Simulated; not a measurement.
Start from `C=[CH][Al]([F])[F]` and change one atom or group to get `C=[CH][AlH][F]`.

PBE0-D4/def2-TZVP geometries, multiplicity 1. Each molecule was computed in one conformer, which needn't be the lowest.

| property | `C=[CH][Al]([F])[F]` |
| --- | --- |
| zero-point energy (PBE0-D4/def2-TZVP) / kJ/mol | 124.3 |
| HOMO–LUMO gap (ωB97M-V/def2-TZVPP) / eV | 11.40 |
| LUMO energy (PBE/def2-TZVPP) / eV | -2.29 |
| HOMO–LUMO gap (B3LYP/def2-TZVPP) / eV | 6.73 |
| HOMO–LUMO gap (PBE/def2-TZVPP) / eV | 5.17 |
| LUMO energy (B3LYP/def2-TZVPP) / eV | -1.59 |

Question: What does the change do to each property? (Best estimate.)

Answer: Computed: 
```csv
property,`C=[CH][AlH][F]`,shift
zero-point energy (PBE0-D4/def2-TZVP) / kJ/mol,134.3,10.0
HOMO–LUMO gap (ωB97M-V/def2-TZVPP) / eV,10.99,-0.41
LUMO energy (PBE/def2-TZVPP) / eV,-2.28,0.01
HOMO–LUMO gap (B3LYP/def2-TZVPP) / eV,6.51,-0.22
HOMO–LUMO gap (PBE/def2-TZVPP) / eV,4.75,-0.42
LUMO energy (B3LYP/def2-TZVPP) / eV,-1.63,-0.04
```

B3LYP here is the variant with VWN-RPA as its local correlation; programs differ in this.

Positive LUMOs are unbound, so they and the gaps depend on the basis.

Wall-clock times of runs on species here (8 atoms): PBE0-D4/def2-TZVPP single point (2 runs), 1.5 to 3 s each; B97M-V/def2-TZVPP single point (2 runs), 3.9 to 8.5 s each; PBE0-D4/def2-TZVP relaxation (2 runs), 15 to 22 s each; PBE0-D4/def2-TZVP vibrational analysis (2 runs), 58 s to 1.9 min each. They ran on 2 threads (processor not recorded). The program was a development build.
